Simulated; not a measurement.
The numbers below are computed, except where a source is named.
Task: Species: neutral radon. Configuration: [Rn]. Code: a radial shooting solver on a logarithmic mesh with Libxc functionals. Model: Dirac Kohn-Sham, exchange-only LDA, spin-unpolarised, spherical densities, point nucleus. Some entries of the table are withheld. Estimate them.

orbital,occ.,eigenvalue (eV),<r> (bohr)
1s1/2,2,-98377.24,0.01504
2s1/2,2,-17895.70,0.06252
2p1/2,2,-17218.48,0.05104
2p3/2,4,-14469.71,0.06047
3s1/2,2,(1),0.1626
3p1/2,2,-4079.113,(2)
3p3/2,4,-3457.525,(3)
3d3/2,4,-2959.067,0.1475
3d5/2,6,-2828.890,0.1527
4s1/2,2,-1043.149,0.3566
4p1/2,2,-908.0489,0.3564
4p3/2,4,-751.5620,0.3919
4d3/2,4,-532.9459,0.3926
4d5/2,6,-503.8043,0.4037
4f5/2,6,-218.1128,0.4046
4f7/2,8,-211.0720,0.4104
5s1/2,2,-199.3427,0.7691
5p1/2,2,-150.2910,0.8110
5p3/2,4,-117.3499,0.8962
5d3/2,4,-47.2565,1.060
5d5/2,6,-42.8248,1.095
6s1/2,2,(4),1.868
6p1/2,2,-9.3689,(5)
6p3/2,4,-5.8143,(6)
7s1/2,0,(7),7.561

Result: 
(1) 3s1/2 eigenvalue (eV): -4386.111
(2) 3p1/2 <r> (bohr): 0.1533
(3) 3p3/2 <r> (bohr): 0.1704
(4) 6s1/2 eigenvalue (eV): -20.7294
(5) 6p1/2 <r> (bohr): 2.244
(6) 6p3/2 <r> (bohr): 2.632
(7) 7s1/2 eigenvalue (eV): -0.3458

Timing: the calculation behind this took 0.19 s of wall time on one thread of Arm Neoverse V2. The host was shared with other jobs.
